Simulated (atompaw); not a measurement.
# Am (Z = 95): PAW (atompaw) pseudisation with PBE, scalar-relativistic reference atom.

atompaw 4.2.0.5 input, output lines left out:

```
Am 95
GGA-PBE scalarrelativistic loggrid 2001 logderivrange -4 5 226
7 7 6 5 0 0
7 1 0
6 2 0
5 3 7
0 0 0
c
c
c
c
c
c
v
c
c
c
c
v
v
c
c
c
v
c
v
3
3.00 2.95 2.65 2.85
y
1.4
n
n
y
2.45
n
y
2.7
n
custom rrkj gramschmidtortho besselshape
4 1 vpsmatchnc
3.00
3.00
2.60
2.60
3.00
3.00
1.90
3.00
```

All-electron outer shells of the reference configuration (PBE, scalar-relativistic, ld1.x):

| shell | level (eV) | outermost node (bohr) | outermost maximum (bohr) |
| --- | --- | --- | --- |
| 5d | -111.16 | 0.41 | 0.75 |
| 6s | -50.82 | 0.73 | 1.26 |
| 6p | -22.86 | 0.83 | 1.52 |
| 7s | -3.88 | 1.66 | 3.43 |
| 5f | -2.53 | 0.41 | 0.96 |
| 6d | -1.18 | 1.01 | 2.45 |
| 7p | -0.94 | 2.15 | 5.12 |

(1) Is a potential produced?

Answers

(1) No. atompaw 4.2.0.5 stopped with "atompaw: The overlap operator has at least one negative eigenvalue!": the overlap operator built from these waves and projectors is not positive definite.

Cost: the atompaw run behind this lasted 14 s of wall time on one thread (processor not recorded).
